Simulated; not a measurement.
Results of a calculation; reference values are marked as such.
Q: Ionisation of the radon ion Rn10+, [Xe] 4f14 5d8, to Rn11+, [Xe] 4f14 5d7, under several functionals. Scalar-relativistic Kohn-Sham, spin-unpolarised, spherical densities, point nucleus; a radial shooting solver on a logarithmic mesh with Libxc functionals. Known Delta-SCF values: AM05 199.54 eV. What does exchange-only B88 give, and what is its highest occupied eigenvalue?

A: 197.87 eV by Delta-SCF; the 5d eigenvalue is -187.09 eV. NIST: 195 eV (theoretical).

Beside tabulated values, note that spin-unpolarised runs miss the spin-polarisation part of the exchange energy of open shells, and scalar-relativistic runs lack spin-orbit coupling.

Timing: 12 timed runs behind this took 0.16 to 0.18 s of wall time each (median 0.17 s), on one thread (processor not recorded).
